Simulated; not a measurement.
The numbers below are computed, except where a source is named.
Problem. The darmstadtium ion Ds36+ is in [Xe] 4f14 5d(3/2: 4, 5/2: 2). Level of theory: Dirac Kohn-Sham, PBE, spin-unpolarised, spherical densities, finite nucleus; Fermi nuclear charge, rms radius of each element as measured or else 0.836 A^(1/3) + 0.57 fm (a radial shooting solver on a logarithmic mesh with Libxc functionals). Sub-shells are occupied by j as written (lower j first in brackets). One electron is removed from 5d3/2, 5p1/2, 5p3/2, 5d5/2 in turn, with full relaxation. Which removal costs least, and what does each cost?

Solution. 5d5/2 1250.8 eV; 5d3/2 1287.3 eV; 5p3/2 1446.2 eV; 5p1/2 1667.1 eV. The 5d5/2 electron leaves first.

Run times: 5 timed runs behind this needed 0.11 s of wall time each, on one thread (processor not recorded).
